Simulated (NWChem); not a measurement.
System: GaH$_{4}$OF; SMILES of its parts O.[F][GaH2]

NWChem input:

```
start job
memory heap 200 mb stack 900 mb global 1100 mb
geometry units angstroms noautosym nocenter noautoz
  Ga     0.409812    -0.299634     0.027843
  H      0.968142    -0.697495     1.438230
  H      1.098034    -0.352081    -1.389524
  F     -1.404286    -0.368191    -0.072783
  O     -0.117892     1.799628     0.183797
  H     -1.047579     1.473104     0.126949
  H      0.055638     2.255386    -0.657617
end
basis spherical
  * library 6-31g*
end
dft
  xc xpbe96 cpbe96
  iterations 150
end
property
  efieldgrad
end
task dft property
```

Geometry: optimised at B3LYP/6-31G* (spherical d).

Vzz is the largest principal value of the second derivative of the potential at the nucleus (NWChem prints the opposite sign); η is the asymmetry. Non-relativistic.

Atoms are numbered as in the input.

Predict the main results of this run. (PBE/6-31G* (spherical d).) Quantities: Vzz Ga1 (a.u.); η Ga1; Vzz O5 (a.u.); η O5.


```yaml
Vzz Ga1 (a.u.): 1.839
"η Ga1": 0.76
Vzz O5 (a.u.): -1.318
"η O5": 0.85
```
